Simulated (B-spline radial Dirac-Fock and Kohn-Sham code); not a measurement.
# Magnetic form factor of the 5f shell of Pu⁴⁺

System: plutonium as Pu⁴⁺, [Rn] 5f2 6d2 (not the ground configuration).

Calculated with a radial B-spline solver, using configuration-average Dirac-Fock orbitals. ⟨j_K⟩ is the integral of the 5f radial density with the spherical Bessel function j_K(4πsr), s = sin θ/λ.

```csv
s (Å⁻¹),⟨j0⟩,⟨j2⟩,⟨j4⟩,⟨j6⟩
0,1.0000,0.0000,0.0000,0.0000
0.05,0.9719,0.0112,0.0001,0.0000
0.1,0.8926,0.0419,0.0008,0.0000
0.15,0.7748,0.0850,0.0036,0.0001
0.2,0.6359,0.1314,0.0099,0.0005
0.25,0.4928,0.1728,0.0202,0.0016
0.3,0.3592,0.2032,0.0342,0.0038
0.35,0.2439,0.2202,0.0504,0.0075
0.4,0.1510,0.2237,0.0672,0.0127
0.45,0.0809,0.2158,0.0829,0.0193
0.5,0.0316,0.1993,0.0961,0.0270
0.6,-0.0182,0.1521,0.1122,0.0431
0.7,-0.0266,0.1016,0.1139,0.0574
0.8,-0.0159,0.0590,0.1044,0.0671
0.9,-0.0002,0.0282,0.0883,0.0714
1,0.0135,0.0088,0.0697,0.0707
1.1,0.0228,-0.0014,0.0515,0.0661
1.2,0.0274,-0.0051,0.0357,0.0589
1.4,0.0265,-0.0021,0.0132,0.0415
1.6,0.0190,0.0048,0.0020,0.0252
```

Radial moments of the shell: ⟨r²⟩ = 1.546, ⟨r⁴⟩ = 4.180, ⟨r⁶⟩ = 18.48 in powers of bohr.
